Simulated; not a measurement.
Species: the californium ion Cf15+. Configuration: [Hg] 5f3.

Calculated with a radial shooting solver on a logarithmic mesh with Libxc functionals: scalar-relativistic Kohn-Sham, BLYP, spin-polarised, spherical densities, finite nucleus; open shells are filled with parallel spins first (spin-orbit coupling, left out, can overturn this in heavy ions); Fermi nuclear charge, rms radius 5.84 fm (estimated from 0.836 A^(1/3) + 0.57 fm).

Energy parts (eV):
| part | energy |
|---|---|
| total | -893903.51 |
| kinetic | 1080955.08 |
| electron-nucleus | -2266153.18 |
| Hartree | 305447.95 |
| exchange-correlation | -14153.36 |

Orbitals (lengths in bohr, moments of r in powers of bohr):
| orbital | occ. | eigenvalue (eV) | <r^2> |
|---|---|---|---|
| 1s down | 1 | -135784.3 | 0.0002179 |
| 1s up | 1 | -135784.3 | 0.0002179 |
| 2s up | 1 | -26257.36 | 0.003227 |
| 2s down | 1 | -26257.35 | 0.003227 |
| 2p up | 3 | -21357.81 | 0.002991 |
| 2p down | 3 | -21357.79 | 0.002991 |
| 3s up | 1 | -6975.871 | 0.02069 |
| 3s down | 1 | -6975.240 | 0.02069 |
| 3p up | 3 | -5635.284 | 0.02278 |
| 3p down | 3 | -5634.618 | 0.02278 |
| 3d up | 5 | -4581.240 | 0.01908 |
| 3d down | 5 | -4580.714 | 0.01908 |
| 4s up | 1 | -2049.377 | 0.09404 |
| 4s down | 1 | -2048.987 | 0.09405 |
| 4p up | 3 | -1611.957 | 0.1117 |
| 4p down | 3 | -1611.628 | 0.1116 |
| 4d up | 5 | -1210.513 | 0.1207 |
| 4d down | 5 | -1210.140 | 0.1207 |
| 4f up | 7 | -800.0571 | 0.1150 |
| 4f down | 7 | -799.4574 | 0.1149 |
| 5s up | 1 | -680.1372 | 0.3812 |
| 5s down | 1 | -678.1744 | 0.3801 |
| 5p up | 3 | -538.2592 | 0.4810 |
| 5p down | 3 | -535.8047 | 0.4796 |
| 5d up | 5 | -397.9289 | 0.6166 |
| 5d down | 5 | -395.1320 | 0.6151 |
| 6s up | 1 | -297.9239 | 1.391 |
| 6s down | 1 | -295.3395 | 1.399 |
| 5f up | 3 | -261.8166 | 0.8908 |
| 5f down | 0 | -258.8774 | 0.8931 |

The highest occupied level is 5f up at -261.82 eV. Spin moment in Bohr magnetons: 3. The spin density at the nucleus is -32.46 e/bohr^3 (1s 0.27, 2s -2.98, 3s -20.13, 4s 18.21, 5s -67.34, 6s 39.51).

Run time: the calculation behind this took 0.29 s on one thread (processor not recorded).
